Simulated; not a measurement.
Reactions of BrHSi, SMILES `[SiH]Br`.

Computed with an electronic-structure code on PBE0-D4/def2-TZVP structures; ΔE is electronic, products minus reactants. CCSD(T)/CBS is the MP2 limit (def2-TZVPP, def2-QZVPP) plus CCSD(T) − MP2 in def2-TZVPP, frozen cores. This one scheme is used for every species. DFT in def2-TZVPP. def2 core potentials past Kr. For Br, I, Sn outer-core shells are correlated without core-valence functions, which leaves a few kJ/mol of doubt a bond. Scalar relativity is left out up to krypton. Each species was taken in one conformer, which may not be the lowest.

```
                                                   reaction  CCSD(T)/CBS(def2) (kJ/mol)
`[SiH]Br` + `CC(C)[O][AlH2]` → `CC(C)O[SiH]` + `[AlH2][Br]`                         -42
                           `[SiH]Br` + H₂O → `O[SiH]` + HBr                           ?
            `[SiH]Br` + `COC(O)Cl` → `CO[SiH]` + `OC(Cl)Br`                          14
        `[SiH]Br` + `CO[SiH](C)F` → `CO[Si]Br` + `C[SiH2]F`                         -49
   `[SiH]Br` + `CC(C)O[SiH2]Cl` → `C[Si]Br` + `CCO[SiH2]Cl`                         -37
                           `[SiH]Br` + H–F → `F[SiH]` + HBr                         -22
`[SiH]Br` + `[F][SnH]([F])[I]` → `F[Si]Br` + `[F][SnH2][I]`                           ?
            `[SiH]Br` + `Cl[Si]Br` → `Br[Si]Br` + `[SiH]Cl`                           3
```

(1) Fill in the missing values. (An estimate is asked.)

Largest T1 diagnostic: 0.016, for `O[SiH]`.

## Answers

(1) The calculation gave: `[SiH]Br` + H₂O → `O[SiH]` + HBr: +1.5 kJ/mol; `[SiH]Br` + `[F][SnH]([F])[I]` → `F[Si]Br` + `[F][SnH2][I]`: -128.0 kJ/mol.

Wall times of runs on species here (2 to 15 atoms): PBE0-D4/def2-TZVPP single point (24 runs), 0.15 to 9.5 s each on 2 to 4 threads, plus one NVIDIA H100 GPU for one of the runs; PBE0-D4/def2-TZVP vibrational analysis (23 runs), 0.8 s to 5.1 min each on 2 to 4 threads. They ran on various AMD EPYC and Arm Neoverse processors (where recorded). Some hosts and some GPUs were shared with other jobs. The program was a development build.
